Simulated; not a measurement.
Q: Species: Lr IV. Configuration: [Rn] 5f13 7s1 (not the ground configuration). Calculated with a radial shooting solver on a logarithmic mesh with Libxc functionals: non-relativistic Kohn-Sham, PBEsol, spin-polarised, spherical densities, point nucleus; open shells are filled with parallel spins first (spin-orbit coupling, left out, can overturn this in heavy ions); relativity is left out, which matters for an element this heavy. Some entries of the table are withheld. Estimate them.

| orbital | occ. | eigenvalue (hartree) | r(max) (bohr) | <1/r> (bohr^-1) |
|---|---|---|---|---|
| 1s up | 1 | -4667.700 | 0.009746 | 102.4 |
| 1s down | 1 | -4667.699 | 0.009746 | 102.4 |
| 2s up | 1 | -829.1845 | 0.05257 | 24.41 |
| 2s down | 1 | -829.1833 | 0.05257 | 24.41 |
| 2p up | 3 | -805.4123 | 0.04062 | 24.46 |
| 2p down | 3 | -805.4116 | 0.04062 | 24.46 |
| 3s up | 1 | -217.5332 | 0.1411 | 9.708 |
| 3s down | 1 | -217.5243 | 0.1411 | 9.709 |
| 3p up | 3 | -205.5916 | 0.1318 | 9.682 |
| 3p down | 3 | -205.5833 | 0.1318 | 9.682 |
| 3d up | 5 | -183.2522 | 0.1022 | 9.648 |
| 3d down | 5 | -183.2458 | 0.1022 | 9.648 |
| 4s up | 1 | -58.86939 | 0.3032 | 4.498 |
| 4s down | 1 | -58.86503 | 0.3032 | 4.498 |
| 4p up | 3 | -53.13103 | 0.2989 | 4.429 |
| 4p down | 3 | -53.12649 | 0.2989 | 4.429 |
| 4d up | 5 | -42.36465 | 0.2850 | 4.296 |
| 4d down | 5 | -42.35955 | 0.2850 | 4.296 |
| 4f up | 7 | -27.26460 | 0.2364 | 4.099 |
| 4f down | 7 | -27.25731 | 0.2364 | 4.099 |
| 5s up | 1 | -13.91976 | 0.6049 | 2.163 |
| 5s down | 1 | -13.89403 | 0.6048 | 2.164 |
| 5p up | 3 | -11.53335 | 0.6178 | 2.076 |
| 5p down | 3 | -11.50716 | 0.6177 | 2.077 |
| 5d up | 5 | -7.26417 | 0.6478 | 1.883 |
| 5d down | 5 | -7.23723 | 0.6476 | 1.884 |
| 6s up | 1 | -2.79200 | 1.281 | (1) |
| 6s down | 1 | -2.77513 | 1.283 | (2) |
| 6p up | 3 | -2.09942 | 1.388 | (3) |
| 5f up | 7 | -2.09704 | 0.7314 | 1.456 |
| 6p down | 3 | -2.08309 | 1.389 | (4) |
| 5f down | 6 | -2.07098 | 0.7312 | 1.455 |
| 7s up | 1 | -0.88300 | 2.964 | (5) |
| 7s down | 0 | -0.83775 | 2.942 | (6) |

A: 
(1) 6s up <1/r> (bohr^-1): 0.9203
(2) 6s down <1/r> (bohr^-1): 0.9193
(3) 6p up <1/r> (bohr^-1): 0.8258
(4) 6p down <1/r> (bohr^-1): 0.8261
(5) 7s up <1/r> (bohr^-1): 0.3951
(6) 7s down <1/r> (bohr^-1): 0.4002

Cost: the calculation behind this needed 0.27 s of wall time on one thread (processor not recorded).
